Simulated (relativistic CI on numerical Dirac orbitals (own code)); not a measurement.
**Lr20+: computed level list**

Computed by Dirac-Coulomb-Breit CI, KLI orbitals optimised for each configuration, a model potential for QED, unscaled Slater integrals (own radial code, finite nucleus).

Configuration list (outside the closed core [Xe] 4f14 5d10): 5f³6s², 5f⁵, 5f⁴6s, 5f²6s²6p, 5f³6s6p, 5f²6s6p², 5f²6s²5g, 5f²6s²6d, 5f6s²6p6d, 5f²6s²7s, 5f6s²6p², 6s²6p³, 5f6s6p³, 6s²5g6p², 6s²6p²6d, 6s²6p²7s. Double excitations out of closed p, d and f shells are left out; levels of such configurations are missing from the list, as are those of other unlisted configurations, and high levels can miss mixing partners.

The lowest level is 5f³6s² ⁴I°9/2, with 71 % of that term; Hund's rules for 5f³6s² give ⁴I° with J = 9/2, in agreement.

```tsv
No.	Configuration	Term	J	E (cm⁻¹)	%	Next component (%)	Lifetime (s)	jj configuration (%)
1	5f³6s²	⁴I°	9/2	0.0	71	25 ²H°		5f5/2^3 (92)
2	5f³6s²	⁴F°	3/2	21980.3	42	36 ²D°		5f5/2^3 (90)
3	5f³6s²	⁴I°	11/2	26117.4	91	8 ²H°	1.67e-03	5f5/2^2 5f7/2 (97)
4	5f³6s²	⁴G°	5/2	35957.9	48	22 ²F°	8.92e-02	5f5/2^3 (82)
5	5f³6s²	²G°	9/2	39964.6	35	24 ²H°	2.07e-03	5f5/2^2 5f7/2 (90)
6	5f³6s²	⁴I°	13/2	43100.4	68	27 ²K°	6.63e-03	5f5/2^2 5f7/2 (68)
7	5f³6s²	⁴S°	3/2	46239.2	45	27 ⁴F°	4.05e-03	5f5/2^2 5f7/2 (95)
8	5f³6s²	⁴F°	5/2	47214.1	60	24 ⁴G°	3.53e-03	5f5/2^2 5f7/2 (93)
9	5f³6s²	²G°	7/2	48711.9	51	32 ⁴F°	1.00e-02	5f5/2^2 5f7/2 (96)
10	5f³6s²	⁴I°	15/2	55483.9	42	41 ²K°	2.93e-02	5f5/2^2 5f7/2 (67)
11	5f³6s²	⁴G°	7/2	57445.7	65	25 ⁴F°	2.95e-03	5f5/2^2 5f7/2 (90)
12	5f³6s²	²H°	11/2	65060.3	44	29 ²I°	6.19e-03	5f5/2^2 5f7/2 (75)
13	5f³6s²	²P°	1/2	66534.6	50	49 ⁴D°	2.34e-03	5f5/2^2 5f7/2 (95)
14	5f³6s²	²K°	13/2	66628.7	63	31 ⁴I°	9.99e-04	5f5/2 5f7/2^2 (71)
15	5f³6s²	⁴D°	3/2	66640.3	40	32 ²D°	3.52e-03	5f5/2^2 5f7/2 (80)
16	5f³6s²	⁴D°	5/2	67287.1	38	38 ²D°	2.40e-03	5f5/2^2 5f7/2 (89)
17	5f³6s²	⁴F°	9/2	68070.8	45	24 ²H°	3.49e-03	5f5/2 5f7/2^2 (57)
18	5f³6s²	⁴G°	9/2	76775.7	54	32 ²H°	1.19e-03	5f5/2 5f7/2^2 (79)
19	5f³6s²	²G°	7/2	78068.3	46	40 ⁴F°	1.23e-03	5f5/2 5f7/2^2 (95)
20	5f³6s²	²L°	15/2	78790.7	53	43 ⁴I°	1.85e-03	5f5/2 5f7/2^2 (45)
21	5f³6s²	²H°	11/2	81119.5	72	20 ²I°	1.98e-03	5f5/2 5f7/2^2 (69)
22	5f³6s²	²D°	3/2	81700.1	35	28 ⁴S°	1.23e-03	5f5/2 5f7/2^2 (85)
23	5f³6s²	²D°	5/2	88396.5	72	15 ⁴F°	1.59e-03	5f5/2 5f7/2^2 (93)
24	5f³6s²	²H°	9/2	93712.0	59	17 ⁴F°	1.46e-03	5f5/2 5f7/2^2 (70)
25	5f³6s²	⁴G°	11/2	93919.6	52	30 ²I°	2.02e-03	5f5/2 5f7/2^2 (88)
26	5f³6s²	⁴D°	1/2	94100.7	50	48 ²P°	2.05e-03	5f5/2 5f7/2^2 (93)
27	5f³6s²	⁴D°	7/2	96568.9	82	11 ²F°	2.68e-03	5f5/2 5f7/2^2 (59)
28	5f³6s²	²I°	13/2	98371.9	89	10 ²K°	2.71e-03	5f5/2 5f7/2^2 (96)
29	5f³6s²	²D°	3/2	101368.9	44	34 ⁴D°	8.27e-04	5f5/2 5f7/2^2 (88)
30	5f³6s²	²L°	17/2	102998.5	100		3.07e-03	5f5/2 5f7/2^2 (100)
31	5f³6s²	²F°	5/2	106872.9	50	32 ⁴D°	6.02e-04	5f5/2 5f7/2^2 (94)
32	5f³6s²	²K°	15/2	108604.1	55	30 ²L°	8.39e-04	5f7/2^3 (72)
33	5f³6s²	²G°	9/2	109653.1	56	17 ⁴F°	9.37e-04	5f7/2^3 (77)
34	5f²6s²6p	⁴I°	9/2	119144.3	56	32 ²H°	3.75e-03	5f5/2^2 6p1/2 (98)
35	5f³6s²	²D°	3/2	122860.9	49	32 ²P°	6.90e-04	5f7/2^3 (91)
36	5f³6s²	²G°	7/2	124801.9	42	32 ²F°	1.54e-03	5f5/2 5f7/2^2 (71)
37	5f³6s²	²H°	11/2	125056.7	57	22 ⁴G°	7.41e-04	5f7/2^3 (83)
38	5f³6s²	²F°	7/2	126250.3	62	30 ²G°	1.56e-03	5f5/2^2 5f7/2 (48)
39	5f³6s²	²G°	9/2	129327.2	77	18 ²H°	1.42e-03	5f5/2 5f7/2^2 (74)
40	5f³6s²	²D°	5/2	133660.4	56	17 ²F°	7.55e-04	5f7/2^3 (69)
41	5f²6s²6p	⁴G°	5/2	136627.3	54	30 ²F°	1.13e-03	5f5/2^2 6p1/2 (87)
42	5f²6s²6p	²G°	7/2	137969.3	34	32 ⁴H°	1.06e-03	5f5/2^2 6p1/2 (82)
43	5f⁴6s	⁶I	7/2	138144.0	72	23 ⁴H	5.59e-06	5f5/2^4 6s (69)
44	5f²6s²6p	²D°	3/2	147930.4	42	35 ⁴F°	1.61e-03	5f5/2^2 6p1/2 (86)
45	5f⁴6s	⁶I	9/2	147994.4	66	19 ⁴H	2.30e-06	5f5/2^4 6s (50)
```

Energies count from the lowest computed level; ° marks odd parity; lifetimes are radiative, by E1, M1, E2, M2, E3 decay to levels of this space only; some are left blank where a channel outside the calculation adds to the decay or the decay crosses a small, uncertain gap. Filled j subshells are mostly left out of the jj labels.

The mean weight of the leading LS term, summed over parents, in these 45 levels is 56 %, and that of the leading jj configuration (from the same eigenvectors) 81 %, so jj coupling describes them better and the LS labels are nominal.

At this charge transitions that keep the count of f electrons are usually good to a few per cent. Terms inside the open d or f shell come out 10 to 20 % too wide with unscaled integrals. Levels that differ in their count of f electrons can be misplaced by several ten thousand cm⁻¹, since the correlation energy of f electrons is missing or only estimated; rates across such gaps can be off by orders of magnitude.

LS names give the leading component of a level, which can be under half, so a name can repeat, a term be missing and a line seem to break the LS rules.

Cost: the run behind this took 1.8 s of wall time on one thread of AMD EPYC 9R45 (Zen 5). The host was shared with other jobs.
